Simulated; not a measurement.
Job for the program: R-HF/def2-TZVPP on H6InN (SMILES N.[InH3]), atoms moved off the minimum. Elements past Kr take the def2 small-core potentials; no spin–orbit coupling.

Input:
```yaml
crystal:
  periodic: [false, false, false]
  atoms:
    - {symbol: In, position_ang: [-0.37279459, -0.27038526, 0.17151080]}
    - {symbol: H, position_ang: [0.59602032, -0.75469783, 1.59162465]}
    - {symbol: H, position_ang: [-0.64495862, 1.55570148, 0.29676975]}
    - {symbol: H, position_ang: [-1.21881983, -1.00734340, -1.00412314]}
    - {symbol: N, position_ang: [1.65977128, 0.27266889, -1.17582303]}
    - {symbol: H, position_ang: [1.37707003, 0.77668580, -2.24434659]}
    - {symbol: H, position_ang: [2.09218905, -0.79418560, -1.32920842]}
    - {symbol: H, position_ang: [2.41981648, 0.66140794, -0.82443886]}
basis:
  gaussian:
    orbitals: def2-TZVPP
hamiltonian:
  xc: {name: HF}
scf: {lower_state_search: off}
output: {forces: true}
```

Task: Give the final energy of this run.

Result: -247.0940 hartree.
